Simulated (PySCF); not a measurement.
# What settings do to a single point of [Bi(NCO)2]+

The sound run of [Bi(NCO)2]+ (singlet) uses PySCF 2.14.0, RKS TPSS, Bi def2-SVP with ECP60, N def2-SVP, C def2-SVP, O def2-SVP; non-relativistic Hamiltonian with scalar-relativistic core potentials where named; density fitting; no spin-orbit coupling, grid (50, 194), threshold 1e-8 Eh and 55 cycles, at the relaxed geometry:

```xyz
7

Bi    0.1960   -1.4448    0.0000
N     0.0052   -0.0385    1.5177
C    -0.0534    0.3935    2.6677
O    -0.1155    0.8516    3.7381
N     0.0052   -0.0385   -1.5177
C    -0.0534    0.3935   -2.6677
O    -0.1155    0.8516   -3.7381
```

There Bi1 has a Mulliken charge of 1.31 e and the dipole about the centre of mass is 2.98 D. Each run below changes one thing and starts from free metal ions and neutral atoms unless it says otherwise; with 55 cycles, smearing, a level shift and second-order steps follow where DIIS fails, and their cycles count. Energy shifts count from the sound run.

```json
{"change": "C6 put 1.1 Å from Bi1, limit 63 cycles", "outcome": "not converged", "cycles": "63", "energy shift (eV)": "–", "largest force component (eV/Å)": "–", "charge on Bi1 (e)": "–", "dipole about the centre of mass (D)": "–"}
```

(1) One further run converged with energy shift (eV) 22.04, largest force component (eV/Å) 2.91, charge on Bi1 (e) 1.48, dipole about the centre of mass (D) 3.37. Which change was it?
A. start from a density of up to 30 smeared cycles (not counted)
B. grid (10, 14)
C. threshold 0.0001

(2) And the other changes listed?

Unsound on purpose, so not properties of the compound: grid (10, 14).

Forces carry noise of the integration grid, about 0.01 to 0.03 eV/Å.

No frequency check is given that shows the relaxed geometry to be a minimum.

Answers

(1) B.

(2) 
```csv
change,outcome,cycles,energy shift (eV),largest force component (eV/Å),charge on Bi1 (e),dipole about the centre of mass (D)
threshold 0.0001,converged,8,0.0000,0.02,1.31,2.97
start from a density of up to 30 smeared cycles (not counted),converged,9,0.0000,0.02,1.31,2.98
```

Cost: 6 timed runs behind this (inputs of 7 atoms; 1 unconverged or failed) lasted 3.1 to 83 s of wall time each (median 13 s), on 2 threads of Arm Neoverse V1. The hosts were shared, so the times are rough.
